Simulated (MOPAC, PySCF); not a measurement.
C$_{5}$H$_{15}$InN$_{2}$, SMILES `C[N](C)[In]([CH3])[N](C)C` (C–N–In–N torsion 13°, N–In–N–C torsion 11°), neutral singlet in the gas phase. 

Cartesian coordinates (Å):
SMILES: C[N](C)[In]([CH3])[N](C)C
```xyz
23

C     -1.8481    -1.6913     0.6168
N     -1.7488    -0.3639     0.0624
C     -3.0237     0.1725    -0.3498
In    -0.0178     0.7200    -0.1595
C     -0.0515     2.8414    -0.6119
N      1.7592    -0.2870     0.0607
C      1.9181    -1.7180     0.1365
C      3.0048     0.4288     0.1976
H     -0.8767    -2.0454     0.9918
H     -2.5579    -1.7274     1.4719
H     -2.2121    -2.4390    -0.1225
H     -3.7521     0.2154     0.4896
H     -3.5031    -0.4366    -1.1478
H     -2.9205     1.1971    -0.7428
H      0.8345     3.1129    -1.2024
H     -0.0482     3.4167     0.3253
H     -0.9586     3.0916    -1.1795
H      0.9691    -2.2393    -0.0560
H      2.6490    -2.0887    -0.6148
H      2.2904    -2.0589     1.1282
H      3.7469     0.1260    -0.5733
H      2.8560     1.5165     0.0963
H      3.4913     0.2567     1.1833
```
Charge 0, spin multiplicity 1.

All levels are single points at this geometry (B3LYP-D3(BJ)/def2-SVP); Pople sets use spherical d functions. Orbital energies aren't observables, and empty levels follow the basis.

B3LYP/6-31G* (LANL2DZ on In) in PySCF gives HOMO (eV) = -4.95.

### Question
Estimate the HOMO (eV) from each of these levels: ωB97X-D3(BJ)/def2-TZVP in PySCF; B3LYP/6-311+G** (LANL2DZ on In) in PySCF; B3LYP/LANL2DZ in PySCF; BP86/6-31G* (LANL2DZ on In) in PySCF; M06-2X/6-31G* (LANL2DZ on In) in PySCF; PBE/6-31G* (LANL2DZ on In) in PySCF; PM3 in MOPAC; PM6 in MOPAC.

### Answer

| level | HOMO (eV) |
|---|---|
| ωB97X-D3(BJ)/def2-TZVP in PySCF | -7.84 |
| B3LYP/6-311+G** (LANL2DZ on In) in PySCF | -5.27 |
| B3LYP/LANL2DZ in PySCF | -4.89 |
| BP86/6-31G* (LANL2DZ on In) in PySCF | -4.04 |
| M06-2X/6-31G* (LANL2DZ on In) in PySCF | -6.49 |
| PBE/6-31G* (LANL2DZ on In) in PySCF | -3.93 |
| PM3 in MOPAC | -8.22 |
| PM6 in MOPAC | -7.54 |
